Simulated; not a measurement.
Cu(py)(NH2) (C₅H₇CuN₂). Charge 0, multiplicity 3. Geometry B3LYP-D4/def2-SVP, that of the neutral singlet.

```xyz
15

Cu   -0.415    1.719   -1.240
N    -0.084    0.191   -0.134
C     0.122    0.327    1.192
C     0.368   -0.757    2.028
C     0.406   -2.041    1.480
C     0.193   -2.185    0.108
C    -0.048   -1.050   -0.661
H     0.085    1.346    1.584
H     0.527   -0.590    3.095
H     0.597   -2.913    2.111
H     0.211   -3.167   -0.370
H    -0.218   -1.123   -1.738
N    -0.843    3.163   -2.274
H    -0.391    4.021   -1.943
H    -0.510    3.059   -3.238
```

At PBE0-D4/def2-TZVP a singlet of charge 0 lies 2.78 eV below the triplet at the same geometry.

Task: Estimate the α-spin orbital energies around the gap (eV) with PBE-D4/def2-TZVP, r2SCAN-D4/def2-TZVP, PBE0-D4/def2-TZVP.

Result: 
```
orbital  PBE-D4/def2-TZVP  r2SCAN-D4/def2-TZVP  PBE0-D4/def2-TZVP
 HOMO−5             -7.29                -7.70              -9.43
 HOMO−4             -7.16                -7.54              -9.05
 HOMO−3             -6.65                -7.04              -8.20
 HOMO−2             -6.47                -6.74              -7.93
 HOMO−1             -6.12                -6.30              -7.05
   HOMO             -1.78                -1.91              -2.46
   LUMO             -1.24                -0.87              -0.70
 LUMO+1             -0.94                -0.67               0.28
 LUMO+2              0.07                 0.43               0.71
 LUMO+3              0.74                 1.44               1.50
 LUMO+4              1.49                 1.85               2.33
 LUMO+5              1.65                 2.33               2.43
 β HOMO             -5.77                -5.84              -6.49
 β LUMO             -5.65                -5.53              -4.83
```

Wall times with 15 atoms in the input: PBE0-D4/def2-TZVP single point, 16 s; PBE-D4/def2-TZVP single point, 16 s; r2SCAN-D4/def2-TZVP single point, 21 s. They ran on one NVIDIA H100 GPU, with 2 threads of AMD EPYC 7R13. Launch command: `dft run in.yaml --threads 2 --pin off --events-out ev --progress --plain --max-ram 32768MiB --backend cuda --devices 0, --max-vram 18GiB`. The times give a sense of scale, and aren't a controlled comparison. The hosts and some GPUs were shared, so the times are rough. The program was a development build.
